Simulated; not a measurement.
`CC1=CC(C(F)(F)F)=[O+][Ti-]([CH3])([F])([Cl])[O]1`, relaxed with RKS PBE0-D4/def2-TZVP from a PBE-D4/def2-SVP geometry. The force threshold is 0.005 eV/Å; the program also tests the step.

Total charge 0; spin multiplicity 1.

Start:

```xyz
21

C     2.091    1.693    1.686
C     1.022    0.968    0.920
C     0.169    0.034    1.546
C    -0.864   -0.567    0.813
C    -1.843   -1.537    1.503
F    -3.089   -1.027    1.483
F    -1.855   -2.716    0.852
F    -1.500   -1.768    2.790
O    -1.103   -0.373   -0.420
Ti   -0.176    0.729   -1.882
C    -0.098   -1.119   -2.824
F     1.071    1.383   -2.935
Cl   -2.003    1.828   -2.440
O     0.931    1.262   -0.332
H     2.129    1.393    2.748
H     1.913    2.785    1.614
H     3.075    1.505    1.209
H     0.288   -0.194    2.611
H     0.017   -0.929   -3.910
H     0.816   -1.617   -2.431
H    -0.991   -1.732   -2.601
```

Question: By how much does the energy fall, and how many steps does the optimiser take? (Best estimate.)

Answer: The calculation gave: 10.08 kJ/mol, in 16 steps, 1 of them rejected.

Question: Which bonds change most? (An estimate is asked.)

Answer: the program gave: Ti10–C11 from 2.077 to 2.053 Å; C3–C4 from 1.402 to 1.383 Å; C2–O14 from 1.289 to 1.271 Å; C5–F8 from 1.352 to 1.334 Å.

Question: Give the relaxed structure. (Estimate.)

Answer: the program gave:
```xyz
21

C     2.091    1.649    1.664
C     1.016    0.947    0.908
C     0.148    0.058    1.545
C    -0.860   -0.552    0.821
C    -1.833   -1.512    1.515
F    -3.079   -1.064    1.402
F    -1.766   -2.715    0.947
F    -1.559   -1.653    2.813
O    -1.084   -0.400   -0.406
Ti   -0.192    0.712   -1.861
C    -0.071   -1.093   -2.832
F     1.017    1.444   -2.915
Cl   -2.052    1.769   -2.382
O     0.943    1.214   -0.333
H     2.114    1.359    2.712
H     1.933    2.728    1.584
H     3.055    1.434    1.197
H     0.254   -0.139    2.600
H     0.073   -0.888   -3.894
H     0.813   -1.601   -2.430
H    -0.962   -1.696   -2.655
```

Wall times of runs on this molecule (21 atoms): PBE0-D4/def2-SVP single point, 3.6 s on 11 threads; PBE0-D4/def2-TZVP relaxation, 30 s on one NVIDIA H100 GPU, with 11 threads. The processor was AMD EPYC 7R13. The hosts were shared with other jobs. The program was a development build.
